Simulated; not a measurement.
`CB(O)[SiH3]` + H₂S → `CB(O)S` + SiH₄ at 400 K and 1 bar (cleavage of the B–Si bond).

Computed with an electronic-structure code on PBE0-D4/def2-TZVP structures; ΔE is electronic, products minus reactants. CBS: MP2 limit from def2 TZ/QZ plus the TZ coupled-cluster correction, frozen cores. This one scheme is used for every species. Each species was taken in one conformer, which may not be the lowest.

```
      species  CCSD(T)/CBS energy (Eh)  H − E (kJ/mol)  S (J/(mol·K))
`CB(O)[SiH3]`               -431.35573           242.7          372.5
          H₂S               -398.97279            53.4          215.9
     `CB(O)S`               -538.90144           200.0          345.7
         SiH₄               -291.46306            96.9          218.6
```

H − E and S are ideal-gas, rigid-rotor, harmonic terms from PBE0-D4/def2-TZVP, for one conformer and one mirror image of each species. 1 Eh = 2625.50 kJ/mol, R = 8.31446 J/(mol·K).

**Question.** By hand: ΔE, ΔH, ΔS and ΔG.

**Answer.** ΔE = (-538.90144) + (-291.46306) − (-431.35573) − (-398.97279) = -0.03598 Eh = -94.5 kJ/mol. Δ(H − E) = 200.0 + 96.9 − 242.7 − 53.4 = 0.8, so ΔH = -93.7 kJ/mol. ΔS = 345.7 + 218.6 − 372.5 − 215.9 = -24.1 J/(mol·K). ΔG = -93.7 − 400 × (-24.1)/1000 = -84.1 kJ/mol.

**Question.** By hand: the equilibrium constant, and the temperature at which ΔG would vanish if ΔH and ΔS stayed fixed.

**Answer.** log₁₀ K = −ΔG/(RT ln 10) = 11.0. ΔG = 0 at ΔH/ΔS = 3888 K, far beyond where these terms or the molecules hold.

ΔH outweighs TΔS. A doubt of 5 kJ/mol in ΔE shifts log₁₀ K by 0.7 here. Other conformers and mirror images would add mixing entropy, several J/(mol·K) or more a flexible species. Modes under 60 cm⁻¹, often nearly free rotors, make the harmonic entropy too high. These are equilibria of isolated gas molecules and say nothing of rates. Largest T1 diagnostic: 0.013 (customary marks: 0.02 for closed shells, 0.045 for open ones).

Wall-clock times of runs on species here (3 to 11 atoms): PBE0-D4/def2-TZVP relaxation (4 runs), 0.6 to 63 s each; PBE0-D4/def2-TZVP vibrational analysis (4 runs), 2.9 s to 3.1 min each. They ran on 2 threads of Intel Xeon Platinum 8259CL (where recorded). Some hosts were shared, and the program was a development build.
